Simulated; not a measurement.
The structure below was handed to an optimiser as a first guess. Dimethyl telluride (intended: SMILES C[Te]C), torsions set: C1-Te2-C3-H7 = 180 deg, H4-C1-Te2-C3 = 120 deg.

```xyz
9

C      1.5769    -0.2531    -0.0441
Te     0.0422     0.5007    -1.3858
C     -1.5727     0.2508     0.0441
H      2.0497    -1.1254    -0.4770
H      2.3259     0.5085     0.1231
H      1.1219    -0.5203     0.8996
H     -2.4947     0.5776    -0.4185
H     -1.3826     0.8490     0.9278
H     -1.6667    -0.7879     0.3307
```
Charge 0, spin multiplicity 1.

### Question
What does the optimisation end at, by PBE/def2-TZVP with def2 ECPs, restricted?

### Answer
After 7 energy evaluations the energy has fallen by 0.62 kcal/mol and the intended bonds are there. The end point (Cs): first-order saddle, 122i cm⁻¹. The set torsions now read 180, 118°. The lowest imaginary mode moves mainly H6, H5, H4. The symmetry of the start probably held the run here.
Pushed off the saddle, the structure relaxes by a further 0.84 kcal/mol and now the bonds are those of the previous point (now against before: another conformation, C–Te–C–H torsions 61/180° against 1/61/118/120/180°). The end point (C2v): minimum. The set torsions now read -180, 180°.

Final geometry:
```xyz
9

C      1.5497    -0.3471    -0.0498
Te    -0.0349     0.1119    -1.4465
C     -1.5472     0.3574     0.0783
H      2.4566    -0.5167    -0.6420
H      1.7041     0.5002     0.6268
H      1.2992    -1.2548     0.5095
H     -2.4817     0.6070    -0.4378
H     -1.2664     1.1759     0.7497
H     -1.6706    -0.5793     0.6322
```

Bonds are judged by distance (1.2 times the sum of covalent radii, 1.32 for bridging hydrogen, 1.5 where pieces are held stiffly; atoms across a flat four-ring of two O, N, S or halogen bridges, and doubly bridged s-block atoms, are not joined).
